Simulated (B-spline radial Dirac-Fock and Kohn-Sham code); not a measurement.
## Rf⁴⁺: input and output of one calculation

ΔSCF core binding energies without Breit or QED terms, calculated with a radial atomic solver.

Input (task.json):

```json
{"items": [{"Z": 104, "q": 4, "cfg": [[1, 0, 2], [2, 0, 2], [2, 1, 6], [3, 0, 2], [3, 1, 6], [3, 2, 10], [4, 0, 2], [4, 1, 6], [4, 2, 10], [4, 3, 14], [5, 0, 2], [5, 1, 6], [5, 2, 10], [5, 3, 14], [6, 0, 2], [6, 1, 6]], "A": 267, "rrms": 5.9532, "do": "settings", "holes": ["K", "L3", "M5"],
  "settings": [{"rel": "dirac", "method": "hf", "nuc": "fermi", "radius_factor": 1.0, "rmax": 45.0, "h": 0.3, "order": 8, "points": 10, "c_factor": 1.0, "maxit": 60, "damp": 0.2, "ndamp": 3, "tol": 1e-08}]}]}
```

Command: `python xray2_run.py task.json out`

Ground-state iterations:

```
iter   energy (Ha)        error
   1   -38680.62428091  6.20e+00
   2   -38688.06135406  3.99e-01
   3   -38689.56519438  2.03e-01
   4   -38689.90440138  1.17e-01
   5   -38689.89031382  1.22e-01
   6   -38690.10879919  2.24e-03
   7   -38690.10884207  3.90e-04
   8   -38690.10884426  1.25e-04
   9   -38690.10884446  1.56e-05
  10   -38690.10884446  4.07e-07
```

The ground state converged in 10 iterations, with total energy -38690.10884 Ha, virial ratio 1.75449 and highest orbital energy -64.42 eV. ΔSCF binding energies: K (1s) 157990.6 eV, L3 (2p3/2) 23006.3 eV, M5 (3d5/2) 5071.6 eV.
